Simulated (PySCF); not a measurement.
Cartesian coordinates in Å; atom numbers follow the order of the lines, from 1:
```xyz
10

Cu    0.0141    0.1287   -1.7426
N    -0.0021    0.0829    0.0995
C     0.0012    0.0314    1.2551
C     0.0038   -0.0402    2.7005
H    -0.0166    0.9712    3.1322
H     0.9085   -0.5596    3.0495
H    -0.8795   -0.5943    3.0507
N     0.0327    0.2668   -3.5572
H     0.8397   -0.1896   -3.9866
H    -0.7772   -0.1741   -3.9967
```

Geometry: PBE0-D3(BJ)/def2-SVP; GIAO shifts from PySCF, gas phase, non-relativistic, averaged over equivalent atoms.

At PBE/pcSseg-1 (pcSseg-2 on Cu) (166 basis functions, 44 s wall time on 1 thread of an Arm Neoverse N1, shared host):
| atoms | δ (ppm) |
| --- | --- |
| N2 | 230.7 |
| N8 | -16.1 |
| C3 | 106.1 |
| C4 | 1.8 |
| H5/H6/H7 | 2.17 |
| H9/H10 | -1.55 |

Referencing at the same level of theory: 15N (σref 265.06) against NH3; TMS for 13C (σref 180.03) and 1H (σref 31.20).

What do these become at PBE0/pcSseg-1 (pcSseg-2 on Cu)?

## Answers


```tsv
atoms	δ at PBE0/pcSseg-1 (pcSseg-2 on Cu)	change
N2	237.4	+6.7
N8	-33.3	-17.2
C3	114.0	+7.9
C4	1.8	+0.0
H5/H6/H7	2.16	-0.01
H9/H10	-2.07	-0.52
```

Referencing at the same level of theory: 15N (σref 265.67) vs NH3; 13C (σref 184.41) and 1H (σref 31.27) vs TMS.

The largest change is at N8 (nitrogen bonded to Cu, 2 H). Cost: 166 basis functions, 45 s wall time on 1 thread of an Arm Neoverse N1, shared host.

Experimental scales use liquid or dissolved standards, which lie at an offset from isolated NH3 (liquid NH3: subtract about 20 ppm). Unscaled 15N shifts of sp2 nitrogen come out 20 to 40 ppm too high even then.
